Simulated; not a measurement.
Ru+, 43 electrons, occupied as [Kr] 4d7. All-electron calculation, Dirac Kohn-Sham, OLYP, spin-unpolarised, spherical densities, point nucleus; open shells fill j = l - 1/2 first. Program: a radial shooting solver on a logarithmic mesh with Libxc functionals.

Unscreened Slater integrals over Kohn-Sham orbitals (eV). Large and small components are both included. Empty in this configuration: 5s1/2.

\begin{tabular}{lr}
integral & value \\ \hline
F0(4d5/2,4d5/2) & 15.172 \\
F2(4d5/2,4d5/2) & 7.3996 \\
F4(4d5/2,4d5/2) & 4.7750 \\
F0(4d5/2,4d3/2) & 15.272 \\
F2(4d5/2,4d3/2) & 7.4523 \\
G2(4d5/2,4d3/2) & 7.4495 \\
G4(4d5/2,4d3/2) & 4.8089 \\
F0(4d5/2,4p3/2) & 17.620 \\
F2(4d5/2,4p3/2) & 8.4069 \\
G1(4d5/2,4p3/2) & 10.422 \\
G3(4d5/2,4p3/2) & 6.3190 \\
F0(4d5/2,4p1/2) & 17.780 \\
G3(4d5/2,4p1/2) & 6.2369 \\
F0(4d5/2,5s1/2) & 9.4330 \\
G2(4d5/2,5s1/2) & 1.8602 \\
F0(4d3/2,4d3/2) & 15.375 \\
F2(4d3/2,4d3/2) & 7.5072 \\
F0(4d3/2,4p3/2) & 17.772 \\
F2(4d3/2,4p3/2) & 8.5214 \\
G1(4d3/2,4p3/2) & 10.600 \\
G3(4d3/2,4p3/2) & 6.4297 \\
F0(4d3/2,4p1/2) & 17.936 \\
G1(4d3/2,4p1/2) & 10.481 \\
F0(4d3/2,5s1/2) & 9.4547 \\
G2(4d3/2,5s1/2) & 1.8086 \\
F0(4p3/2,4p3/2) & 21.526 \\
F2(4p3/2,4p3/2) & 11.283 \\
F0(4p3/2,4p1/2) & 21.817 \\
G2(4p3/2,4p1/2) & 11.411 \\
F0(4p3/2,5s1/2) & 9.8801 \\
G1(4p3/2,5s1/2) & 0.59510 \\
F0(4p1/2,4p1/2) & 22.123 \\
F0(4p1/2,5s1/2) & 9.9043 \\
G1(4p1/2,5s1/2) & 0.56298 \\
F0(5s1/2,5s1/2) & 7.7557 \\
\end{tabular}

The calculation behind this took 0.18 s on one thread (processor not recorded).
